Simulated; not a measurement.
Values are calculated unless marked as measured or tabulated.
Q: U+, 91 electrons, occupied as [Rn] 5f3 7s2 (the NIST ground configuration). Code: a radial shooting solver on a logarithmic mesh with Libxc functionals. Model: Dirac Kohn-Sham, exchange-only PBE, spin-unpolarised, spherical densities, finite nucleus; open shells fill j = l - 1/2 first; Fermi nuclear charge, rms radius 5.8571 fm. Some entries of the table are withheld. Estimate them.

orbital,occ.,eigenvalue (hartree),<r> (bohr)
1s1/2,2,-4250.165,0.01366
2s1/2,2,-794.0174,0.05655
2p1/2,2,-766.4932,0.04577
2p3/2,4,-625.8599,0.05599
3s1/2,2,-200.5839,0.1472
3p1/2,2,-187.8807,(1)
3p3/2,4,-155.4811,(2)
3d3/2,4,-135.0495,0.1351
3d5/2,6,-128.4728,0.1405
4s1/2,2,-51.24602,0.3202
4p1/2,2,(3),0.3183
4p3/2,4,(4),0.3549
4d3/2,4,-27.78362,0.3517
4d5/2,6,-26.22960,0.3626
4f5/2,6,-14.06562,0.3521
4f7/2,8,-13.66086,0.3575
5s1/2,2,-11.53967,0.6682
5p1/2,2,-9.29956,(5)
5p3/2,4,-7.30318,(6)
5d3/2,4,-4.00918,0.8688
5d5/2,6,-3.71345,0.8971
6s1/2,2,-1.97031,1.475
6p1/2,2,-1.32318,1.649
6p3/2,4,-0.99603,1.884
5f5/2,3,-0.35547,1.460
7s1/2,2,-0.33716,3.773
5f7/2,0,-0.32487,1.507
6d3/2,0,(7),2.873
6d5/2,0,(8),3.018
7p1/2,0,(9),4.665
7p3/2,0,(10),5.285

A: 
(1) 3p1/2 <r> (bohr): 0.1382
(2) 3p3/2 <r> (bohr): 0.1566
(3) 4p1/2 eigenvalue (hartree): -45.48680
(4) 4p3/2 eigenvalue (hartree): -37.04046
(5) 5p1/2 <r> (bohr): 0.6951
(6) 5p3/2 <r> (bohr): 0.7743
(7) 6d3/2 eigenvalue (hartree): -0.30005
(8) 6d5/2 eigenvalue (hartree): -0.27818
(9) 7p1/2 eigenvalue (hartree): -0.21885
(10) 7p3/2 eigenvalue (hartree): -0.18561

Run time: the calculation behind this took 0.22 s of wall time on one thread (processor not recorded).
